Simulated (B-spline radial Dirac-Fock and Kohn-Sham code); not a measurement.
**Pa⁶⁺: non-radiative channels of the N4 vacancy**

System: the Pa⁶⁺ ion, [Xe] 4f14 5d10 6s2 6p5.

The run's input, task.json:

```json
{"items": [{
  "Z": 91,
  "q": 6,
  "cfg": [[1, 0, 2], [2, 0, 2], [2, 1, 6], [3, 0, 2], [3, 1, 6], [3, 2, 10], [4, 0, 2], [4, 1, 6], [4, 2, 10], [4, 3, 14], [5, 0, 2], [5, 1, 6], [5, 2, 10], [6, 0, 2], [6, 1, 5]],
  "A": 231,
  "rrms": 5.6995,
  "do": ["binding", "quiet", "decay"],
  "holes": ["K", "L1", "L2", "L3", "M1", "M2", "M3", "M4", "M5", "N1", "N2", "N3", "N4", "N5", "N6", "N7"]
}]}
```

Command: `python xray_run.py task.json out`

Level of theory: a relativistic independent-particle model: LDA orbitals of the hole state, radiative multipoles to third order, Auger rates from the Coulomb interaction with a continuum orbital, Dirac-Fock energies; a B-spline atomic structure program. Kinetic energies are configuration averages from the vacuum level; the two-hole energies are estimated from single-hole states.

```
transition  kinetic energy (eV)  width (meV)  share (%)
   N4-N6O2                27.59          672       12.6
   N4-N7O2                37.33          106        2.0
   N4-N6O3                    –          841       15.8
   N4-N7O3                    –         53.7        1.0
   N4-N6O4                181.2          825       15.4
   N4-N6O5                189.1          870       16.3
   N4-N7O4                191.0          887       16.6
   N4-N7O5                199.3         37.9        0.7
   N4-O1O4                239.5         79.1        1.5
   N4-N6P1                248.1          169        3.2
   N4-N6P2                271.3          112        2.1
   N4-N6P3                282.8          137        2.6
   N4-O2O4                306.5         53.7        1.0
   N4-O3O4                    –          113        2.1
   N4-O4O4                455.6         72.0        1.3
   N4-O4O5                463.2          142        2.7
   N4-O4P3                554.2         19.6        0.4
```

A dash stands for an energy that rests on an unreliable hole state.

Coster-Kronig rates are the weakest part of this model and often come out 1.5 to 2.5 times too large. The listed channels hold 97 % of the non-radiative rate. Summed by principal shells, of 5.34 eV in all: NNO 80.4 %, NOO 10.2 %, NNP 8.3 %, NOP 1.0 %.

Values without a named source are computed, but for edge energies of neutral atoms, which are taken from tables.
